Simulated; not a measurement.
Species: Es3+. Configuration: [Rn] 5f10. Calculated with a radial shooting solver on a logarithmic mesh with Libxc functionals: scalar-relativistic Kohn-Sham, Slater X-alpha with alpha = 0.564, spin-polarised, spherical densities, finite nucleus; open shells are filled with parallel spins first (spin-orbit coupling, left out, can overturn this in heavy ions); Fermi nuclear charge, rms radius 5.85 fm (estimated from 0.836 A^(1/3) + 0.57 fm).

Unscreened Slater integrals over Kohn-Sham orbitals (cm^-1). They are taken over the spin-up orbitals.

| integral | value |
|---|---|
| F0(5f,5f) | 180470 |
| F2(5f,5f) | 89135 |
| F4(5f,5f) | 58071 |
| F6(5f,5f) | 42595 |
| F0(5f,6p) | 141360 |
| F2(5f,6p) | 61681 |
| G2(5f,6p) | 39814 |
| G4(5f,6p) | 29441 |
| F0(5f,6s) | 164550 |
| G3(5f,6s) | 51012 |
| F0(6p,6p) | 124530 |
| F2(6p,6p) | 68083 |
| F0(6p,6s) | 136830 |
| G1(6p,6s) | 83485 |
| F0(6s,6s) | 155680 |

Derived for the open shells (J is the average intra-shell exchange parameter used in DFT+U). 5f: F4/F2 = 0.651, F6/F2 = 0.478, J = (286 F2 + 195 F4 + 250 F6)/6435 = 7376 cm^-1.

The run behind this took 0.43 s (wall time) on one thread (processor not recorded).
